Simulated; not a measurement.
Q: All-electron calculation, Dirac Kohn-Sham, LDA (Slater exchange, Perdew-Wang correlation), spin-unpolarised, spherical densities, finite nucleus; open shells fill j = l - 1/2 first; Fermi nuclear charge, rms radius of each element as measured or else 0.836 A^(1/3) + 0.57 fm. Program: a radial shooting solver on a logarithmic mesh with Libxc functionals. Each species is in its NIST ground configuration. Rank O2+, Te2+, S2+, Se2+, Po2+ by Delta-SCF ionisation energy (eV), largest first.

A: O2+ 53.999, S2+ 34.222, Se2+ 31.459, Po2+ 27.968, Te2+ 27.887.

Timing: 10 timed runs behind this took 0.03 to 0.16 s of wall time each (median 0.09 s), on one thread (processor not recorded).
